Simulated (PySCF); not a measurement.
C3H10GaNO.
Z-matrix (Å and degrees, GFN2-xTB geometry), rows numbered from 1:
```
C 
C   1  1.5232
O   2  1.4083  1  112.29
Ga  3  1.7335  2  141.57  1    -0.53
N   4  1.8184  3  112.17  2   179.78
C   5  1.4569  4  127.01  3   179.58
H   1  1.0914  2  109.36  3    59.30
H   1  1.0875  2  110.61  3   179.76
H   1  1.0913  2  109.40  3   -59.68
H   2  1.0975  1  109.80  3  -120.47
H   2  1.0975  1  109.92  3   120.49
H   4  1.5392  3  127.12  2     0.04
H   5  1.0137  4  120.56  3     0.67
H   6  1.0952  5  111.61  4   119.64
H   6  1.0954  5  111.73  4  -118.72
H   6  1.0925  5  108.64  4     0.50
```

The closed-shell SCF was solved with PySCF and density fitting under several settings on one GFN2-xTB geometry (grid level 2 and gas phase unless stated).

```json
{"settings": "PBE0/pcSseg-1", "basis functions": "176", "SCF cycles": "13", "E (Eh)": "-2174.4126", "HOMO (eV)": "-6.37", "LUMO (eV)": "0.06", "dipole (D)": "0.26"}
{"settings": "PBE0/def2-SVPD", "basis functions": "221", "SCF cycles": "12", "E (Eh)": "-2174.2325", "HOMO (eV)": "-6.47", "LUMO (eV)": "-0.15", "dipole (D)": "0.35"}
{"settings": "HSE06/pcSseg-1", "basis functions": "176", "SCF cycles": "13", "E (Eh)": "-2174.4307", "HOMO (eV)": "-5.98", "LUMO (eV)": "-0.35", "dipole (D)": "0.25"}
{"settings": "CAM-B3LYP/aug-cc-pVDZ", "basis functions": "241", "SCF cycles": "12", "E (Eh)": "-2175.1776", "HOMO (eV)": "-7.81", "LUMO (eV)": "0.27", "dipole (D)": "0.40"}
{"settings": "B97-2/pcseg-1, grid level 1, start guess huckel", "basis functions": "147", "SCF cycles": "14", "E (Eh)": "-2175.3204", "HOMO (eV)": "-6.15", "LUMO (eV)": "0.00", "dipole (D)": "0.36"}
```

**Question.** Estimate the rows for these settings: (1) PBE/pcseg-1; (2) HCTH407/pcSseg-1, grid level 3, start guess atom.

**Answer.** 
| settings | basis functions | SCF cycles | E (Eh) | HOMO (eV) | LUMO (eV) | dipole (D) |
| --- | --- | --- | --- | --- | --- | --- |
| PBE/pcseg-1 | 147 | 14 | -2174.3174 | -5.07 | -0.75 | 0.17 |
| HCTH407/pcSseg-1, grid level 3, start guess atom | 176 | 12 | -2175.9850 | -5.18 | -0.83 | 0.13 |

**Question.** Over all rows, what range does the HOMO–LUMO gap span?

**Answer.** From 4.32 eV (PBE/pcseg-1) to 8.08 eV (CAM-B3LYP/aug-cc-pVDZ). The functional of the narrowest has no exact exchange, that of the widest range-separated exact exchange.

**Question.** And the dipole moment?

**Answer.** From 0.13 D (HCTH407/pcSseg-1, grid level 3, start guess atom) to 0.40 D (CAM-B3LYP/aug-cc-pVDZ); the largest is 3.08 times the smallest, and the median is 0.26 D.

**Question.** Compare two rows with the functional PBE0: PBE0/pcSseg-1 and PBE0/def2-SVPD. Which energy is lower, and by how much?

**Answer.** PBE0/pcSseg-1 (176 functions) lies 0.1801 Eh or 113 kcal/mol below PBE0/def2-SVPD (221 functions). The smaller set gives the lower energy; the two sets aren't nested, so the variational bound doesn't order them by size.

Cycle counts include a coarse-grid stage where the run had one.

One conformer stands for the species.

Time and hardware: 7 timed runs behind this (inputs of 16 atoms) took 10 to 53 s of wall time each (median 35 s), on one thread of Intel Xeon Platinum 8488C. Among them: PBE/pcseg-1 indirect spin-spin coupling, 24 s; PBE0/pcSseg-1 NMR shielding, 25 s; TDDFT PBE0/def2-SVPD, 35 s; HCTH407/pcSseg-1 indirect spin-spin coupling, 35 s; HSE06/pcSseg-1 NMR shielding, 46 s; CAM-B3LYP/aug-cc-pVDZ NMR shielding, 53 s. The times give a sense of scale, and aren't a controlled comparison. The hosts were shared, so the times are rough.
